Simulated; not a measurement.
**Worked example: the barrier**

An elementary step of CH₇FOSi, closed shell (CH₅FOSi ([CH3][O][SiH2][F]) + H₂ → CH₆OSi ([CH3][O][SiH3]) + HF; bonds formed: Si1–H8, F2–H7; bonds broken: Si1–F2, H7–H8). “Start” is the structure reached by relaxing down from the saddle towards the reactants; PBE0-D4/def2-TZVP structures. The saddle:

| atom | x (Å) | y (Å) | z (Å) |
| --- | --- | --- | --- |
| Si1 | -0.6304 | 0.8891 | 0.1370 |
| F2 | 1.3396 | 0.7898 | 0.3924 |
| O3 | -0.6454 | -0.6059 | -0.4967 |
| C4 | 0.2054 | -1.6895 | -0.1860 |
| H5 | -1.8379 | 1.4363 | -0.5332 |
| H6 | -0.7722 | 1.0737 | 1.5951 |
| H7 | 0.9214 | 1.7821 | -0.1148 |
| H8 | 0.1548 | 2.2744 | -0.4641 |
| H9 | -0.1434 | -2.5544 | -0.7521 |
| H10 | 0.1698 | -1.9282 | 0.8813 |
| H11 | 1.2382 | -1.4673 | -0.4589 |

Basis: def2-TZVPP and def2-QZVPP; cores frozen in the correlated methods.

Energies in eV:

| quantity | saddle | start |
| --- | --- | --- |
| Hartree–Fock, triple zeta (X = 3) | -13748.17720 | -13751.53476 |
| Hartree–Fock, quadruple zeta (X = 4) | -13748.72674 | -13752.10259 |
| MP2 correlation, X = 3 | -22.91618 | -22.21754 |
| MP2 correlation, X = 4 | -24.73396 | -24.01860 |
| CCSD(T) correlation, X = 3 | -24.62316 | -23.94035 |

Task: Work out the barrier at the basis limit: extrapolate Hartree–Fock as E(X) = E∞ + A exp(−7.88 √X) and the MP2 correlation as E(X) = E∞ + B X^−2.97 (the exponents that Neese and Valeev fitted for def2-TZVPP and QZVPP), then add CCSD(T) − MP2 in triple zeta.

Result: Each step is linear, so take the differences first (saddle − start): Hartree–Fock 3.35756 (X = 3) and 3.37585 (X = 4); MP2 correlation -0.69864 and -0.71536; CCSD(T) correlation -0.68281.
Two points give E∞ = E(4) + w [E(4) − E(3)], with w = 1/(exp(7.88 (2 − √3)) − 1) = 0.1377 for Hartree–Fock and w = 1/((4/3)^2.97 − 1) = 0.7407 for the correlation.
Hartree–Fock: 3.37585 + 0.1377 × 0.01829 = 3.3784 eV.
MP2 correlation: -0.71536 + 0.7407 × (-0.01672) = -0.7277 eV.
CCSD(T) − MP2: -0.68281 − (-0.69864) = 0.0158 eV.
Sum: 3.3784 + (-0.7277) + 0.0158 = 2.6665 eV, or 61.49 kcal/mol. Plain CCSD(T) in triple zeta gives 2.6747 eV, so the larger basis shifts the result by -0.0082 eV.

No T1 diagnostic of these runs exceeds 0.013.

Labels in which every atom is bracketed show which atoms are joined, not bond orders.

For scale, one of the runs: CCSD(T)/def2-TZVPP, 233 basis functions, launched by `dft run in.yaml --threads 4 --pin off --events-out ev --progress --plain --max-ram 9574MiB`. Time: 92 s of wall clock on 4 CPU threads of an Arm Neoverse V1; the host was shared. Peak host memory: 4.2 GiB.
